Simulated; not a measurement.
Two isomers of C3H9BSi: A = `BC(=C)C[SiH3]`, B = `BC[SiH]1CC1`.

Computed with an electronic-structure code on PBE0-D4/def2-TZVP structures; ΔE is electronic, products minus reactants. CCSD(T)/CBS is the MP2 limit (def2-TZVPP, def2-QZVPP) plus CCSD(T) − MP2 in def2-TZVPP, frozen cores. DFT in def2-TZVPP. Each species was taken in one conformer, which may not be the lowest.

A:

Z-matrix (Å, degrees):
```
C
Si 1 1.884
C 1 1.500 2 110.3
H 1 1.094 2 107.6 3 -121.0
H 1 1.095 2 108.2 3 122.9
H 2 1.488 1 111.0 3 173.9
H 2 1.488 1 109.8 3 53.4
H 2 1.487 1 109.5 3 -65.7
C 3 1.344 1 121.5 2 99.0
B 3 1.542 1 121.2 2 -80.4
H 9 1.089 3 122.6 1 2.1
H 9 1.084 3 120.6 1 -178.1
H 10 1.197 3 119.2 1 177.8
H 10 1.198 3 121.3 1 -3.2
```

B:

```xyz
14

B     0.188   -0.435    1.866
C    -0.534    0.840    1.407
Si    0.305    0.741   -0.280
C     0.466   -0.913   -1.140
C    -0.554    0.048   -1.761
H    -0.349   -1.502    1.812
H     1.324   -0.374    2.248
H    -1.617    0.810    1.291
H    -0.199    1.783    1.841
H     1.429    1.678   -0.481
H     1.373   -1.089   -1.709
H     0.072   -1.815   -0.689
H    -1.599   -0.231   -1.672
H    -0.305    0.458   -2.734
```

Problem. Which is lower in electronic energy at CCSD(T)/CBS, and by how much? (An estimate is asked.)

Solution. Computed: B, by 0.2 kcal/mol. So small a gap doesn't settle the order.

Problem. Give E(B) − E(A) in kcal/mol with BLYP-D4, B2PLYP, LDA (SPW92), CCSD(T)/def2-TZVPP, CCSD/def2-TZVPP, ωB97M-V, HF/def2-TZVPP. (Estimate.)

Solution. The program gave: BLYP-D4 2.8, B2PLYP 1.1, LDA (SPW92) -10.9, CCSD(T)/def2-TZVPP 0.6, CCSD/def2-TZVPP 1.5, ωB97M-V -2.6, HF/def2-TZVPP 11.3. The order is the other way round with BLYP-D4, B2PLYP, CCSD(T)/def2-TZVPP, CCSD/def2-TZVPP, HF/def2-TZVPP.

Problem. Does the order hold for the free energy at 298.15 K (harmonic terms from PBE0-D4)? (An estimate is asked.)

Solution. The program gave: No: G(B) − G(A) = +3.2 kcal/mol, for one conformer each.

Largest T1 diagnostic: 0.012.

From BLYP to BHLYP (50 % exact exchange), in def2-TZVPP and without D4, E(B) − E(A) moves by +0.7 kcal/mol. In def2-TZVPP, CCSD(T) changes the Hartree–Fock value by −10.8 kcal/mol (the triples alone add −0.9 kcal/mol) and MP2 changes it by −13.5 kcal/mol.

Wall-clock times of runs on species here (14 atoms): BLYP-D4/def2-TZVPP single point (2 runs), 1.7 to 3.2 s each; PBE0-D4/def2-TZVPP single point (2 runs), 2.1 to 4.6 s each; wB97M-V/def2-TZVPP single point (2 runs), 6.5 to 14 s each; MP2/def2-QZVPP single point (2 runs), 29 to 35 s each; CCSD(T)/def2-TZVPP single point (2 runs), 2.5 to 2.9 min each; PBE0-D4/def2-TZVP vibrational analysis (2 runs), 3.2 to 4.2 min each. They ran on 4 threads of Intel Xeon 6975P-C or virtual AMD Turin. The hosts were shared with other jobs. The program was a development build.
